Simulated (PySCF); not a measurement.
**C3H13NO2Si3: core ionisation energies**

Species: C₃H₁₃NO₂Si₃.
Numbering: `[CH3:1][N:2]([CH3:3])[C:4](=[O:5])[SiH2:6][O:7][SiH2:8][SiH3:9]`

Cartesian coordinates in Å at the PBE0-D3(BJ)/def2-SVP level; atoms count from 1:
```
atom  x, y, z in Å
C1    -3.631   -0.891   -0.356
N2    -2.297   -0.395   -0.121
C3    -2.066    1.011   -0.325
C4    -1.335   -1.255    0.288
O5    -1.524   -2.453    0.475
Si6    0.498   -0.918    0.683
O7     1.046    0.649    0.488
Si8    2.454    1.535    0.356
Si9    4.158    0.219   -0.589
H10   -3.936   -0.712   -1.401
H11   -3.636   -1.969   -0.154
H12   -4.357   -0.390    0.307
H13   -1.023    1.262   -0.096
H14   -2.276    1.297   -1.371
H15   -2.722    1.614    0.327
H16    1.272   -1.810   -0.227
H17    0.674   -1.332    2.101
H18    2.170    2.724   -0.502
H19    2.874    2.023    1.706
H20    3.765   -0.236   -1.959
H21    5.418    1.019   -0.683
H22    4.410   -0.984    0.263
```

Method: delta-SCF UKS SCAN, pcX-2 on the ionised atom, pcseg-1 elsewhere, spin-free X2C in PySCF. Each binding energy is the total energy of the core-ionised species, with the hole localised on one atom, minus that of the ground state; both are solved self-consistently, so orbital relaxation is included.

Problem. What binding energy does each computed site have?

Solution. 
```tsv
atom(s)	bonded to	level	binding energy (eV)	2p1/2 (eV)	above the level's lowest (eV)	count
C1/C3	N and 3 H	C 1s	291.68	–	0.00	2
N2	3 C	N 1s	405.71	–	0.00	1
C4	O (double bond), N and Si	C 1s	292.67	–	+0.99	1
O5	C (double bond)	O 1s	536.54	–	0.00	1
Si6	O, C and 2 H	Si 2p3/2	107.22	107.85	+0.67	1
Si6	O, C and 2 H	Si 1s	1847.15	–	+0.90	1
O7	2 Si	O 1s	537.64	–	+1.10	1
Si8	O, 2 H and Si	Si 2p3/2	107.18	107.81	+0.63	1
Si8	O, 2 H and Si	Si 1s	1847.05	–	+0.80	1
Si9	3 H and Si	Si 2p3/2	106.55	107.17	0.00	1
Si9	3 H and Si	Si 1s	1846.25	–	0.00	1
```

Lowest listed C 1s: C1/C3, bonded to N and 3 H. Highest, 0.99 eV above it: C4, bonded to O (double bond), N and Si. Summing the Pauling electronegativity differences to the bonded atoms, each weighted by its formal bond order, gives -0.56 for the lowest site and +1.62 for the highest.

The listed O 1s values span 1.10 eV, from O5 (bonded to C (double bond)) to O7 (bonded to 2 Si).

The listed Si 1s values span 0.90 eV, from Si9 (bonded to 3 H and Si) to Si6 (bonded to O, C and 2 H). The widest gap between neighbouring values is 0.80 eV, between 1846.25 and 1847.05 eV. Summing the Pauling electronegativity differences to the bonded atoms, each weighted by its formal bond order, gives +0.90 for the lowest site and +2.79 for the highest; no listed site has a larger sum than the highest.

The listed Si 2p3/2 values span 0.67 eV, from Si9 (bonded to 3 H and Si) to Si6 (bonded to O, C and 2 H). The widest gap between neighbouring values is 0.63 eV, between 106.55 and 107.18 eV. Summing the Pauling electronegativity differences to the bonded atoms, each weighted by its formal bond order, gives +0.90 for the lowest site and +2.79 for the highest; no listed site has a larger sum than the highest. The values 107.18 and 107.22 eV lie too close for their order to be trusted.

Problem. Which photon energy gives electrons from Si 1s of Si6 a kinetic energy of 50 eV, and what is their de Broglie wavelength?

Solution. hν = 1847.15 + 50 = 1897.15 eV, recoil neglected; λ = 12.264 Å/√(E/eV) = 1.73 Å.

Topologically equivalent atoms share the value of their first member; where this conformer doesn't relate them by symmetry, their own values could differ. For 2p shells one spin-free hole was relaxed; a mean-field spin–orbit operator and the ground-state splitting of the three 2p orbitals were then diagonalised within the shell. The shell's mean is (2 × 2p3/2 + 2p1/2)/3, and the degeneracies 2j + 1 give areas of 2:1. 2p1/2 minus 2p3/2 (ligand field included): Si 0.62 eV. One conformer (not necessarily the lowest) at the PBE0-D3(BJ)/def2-SVP geometry, without solvent, vibrations or thermal averaging.

The PySCF run behind this (22 atoms in its input) took 2.9 min (wall time) on one thread of Arm Neoverse V2, with a peak memory of 1.1 GiB. The host was shared with other jobs, which can slow a run.
